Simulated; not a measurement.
Reactions of C₂H₁₀BNSi, SMILES `BN(C)[SiH2]C`.

Calculated with an electronic-structure code (gas phase, PBE0-D4/def2-TZVP geometries, no zero-point term in ΔE). CBS: MP2 limit from def2 TZ/QZ plus the TZ coupled-cluster correction, frozen cores. This one scheme is used for every species. Functionals use def2-TZVPP. def2 core potentials past Kr. For Ge, In, Se outer-core shells are correlated without core-valence functions, which leaves a few kJ/mol of doubt a bond. Scalar relativity is left out up to krypton. One conformer a species, not always the lowest.

```json
{"reaction": "`BN(C)[SiH2]C` + `[SiH3][SeH]` → `C[Se][SiH3]` + `BN(C)[SiH3]`", "MP2/CBS(def2) (kcal/mol)": "12.3", "PBE0-D4 (kcal/mol)": "12.8", "r2SCAN-D4 (kcal/mol)": "13.2"}
{"reaction": "`BN(C)[SiH2]C` + `FBF` → `C[SiH2]B(F)F` + `BNC`", "MP2/CBS(def2) (kcal/mol)": "18.6", "PBE0-D4 (kcal/mol)": "12.7", "r2SCAN-D4 (kcal/mol)": "13.8"}
{"reaction": "`BN(C)[SiH2]C` + `[CH3][AlH][OH]` → `[CH3][AlH][O][SiH2]C` + `BNC`", "MP2/CBS(def2) (kcal/mol)": "-16.8", "PBE0-D4 (kcal/mol)": "-17.4", "r2SCAN-D4 (kcal/mol)": "-18.4"}
{"reaction": "`BN(C)[SiH2]C` + `OC(F)(F)F` → `C[SiH2]OC(F)(F)F` + `BNC`", "MP2/CBS(def2) (kcal/mol)": "-12.6", "PBE0-D4 (kcal/mol)": "-12.7", "r2SCAN-D4 (kcal/mol)": "-14.0"}
{"reaction": "`BN(C)[SiH2]C` + `CBS` → `CBS[SiH2]C` + `BNC`", "MP2/CBS(def2) (kcal/mol)": "-4.6", "PBE0-D4 (kcal/mol)": "-5.9", "r2SCAN-D4 (kcal/mol)": "-5.1"}
{"reaction": "`BN(C)[SiH2]C` + `O=C[SeH]` → `C[SiH2][Se]C=O` + `BNC`", "MP2/CBS(def2) (kcal/mol)": "-6.7", "PBE0-D4 (kcal/mol)": "-7.8", "r2SCAN-D4 (kcal/mol)": "-7.0"}
{"reaction": "`BN(C)[SiH2]C` + `O[SiH](F)[NH][GeH3]` → `C[N]([GeH3])[SiH](O)F` + `BN[SiH2]C`", "MP2/CBS(def2) (kcal/mol)": "1.5", "PBE0-D4 (kcal/mol)": "1.3", "r2SCAN-D4 (kcal/mol)": "1.5"}
{"reaction": "`BN(C)[SiH2]C` + `O=CO` → `C[SiH2]C(=O)O` + `BNC`", "MP2/CBS(def2) (kcal/mol)": "13.1", "PBE0-D4 (kcal/mol)": "10.4", "r2SCAN-D4 (kcal/mol)": "10.4"}
{"reaction": "`BN(C)[SiH2]C` + `O=CO` → `COC=O` + `BN[SiH2]C`", "MP2/CBS(def2) (kcal/mol)": "2.7", "PBE0-D4 (kcal/mol)": "2.4", "r2SCAN-D4 (kcal/mol)": "1.2"}
{"reaction": "`BN(C)[SiH2]C` + `CC[O][InH][Cl]` → `CC[O][In]([CH3])[Cl]` + `BN(C)[SiH3]`", "MP2/CBS(def2) (kcal/mol)": "1.5", "PBE0-D4 (kcal/mol)": "4.1", "r2SCAN-D4 (kcal/mol)": "4.2"}
```

Give the CCSD(T)/CBS values in the same order. (An estimate is asked.)

The program gave: 12.5, 16.1, -17.4, -13.0, -4.0, -6.1, 1.5, 11.8, 1.9, 2.4 kcal/mol.

Largest T1 diagnostic: 0.016, for `O=CO`.

Wall-clock times of runs on species here (4 to 15 atoms): PBE0-D4/def2-TZVPP single point (23 runs), 0.6 to 12 s each on 2 to 4 threads, plus one NVIDIA H100 GPU for 3 of the runs; r2SCAN-D4/def2-TZVPP single point (23 runs), 1.5 to 11 s each on 2 to 4 threads, plus one NVIDIA H100 GPU for 3 of the runs; CCSD(T)/def2-TZVPP single point (23 runs), 3.9 s to 13 min each on 2 to 4 threads, plus one NVIDIA H100 GPU for 5 of the runs; PBE0-D4/def2-TZVP vibrational analysis (17 runs), 14 s to 4.5 min each on 2 to 4 threads, plus one NVIDIA H100 GPU for one of the runs. They ran on various AMD EPYC, Arm Neoverse and Intel Xeon processors (where recorded). Some hosts and some GPUs were shared with other jobs. The program was a development build.
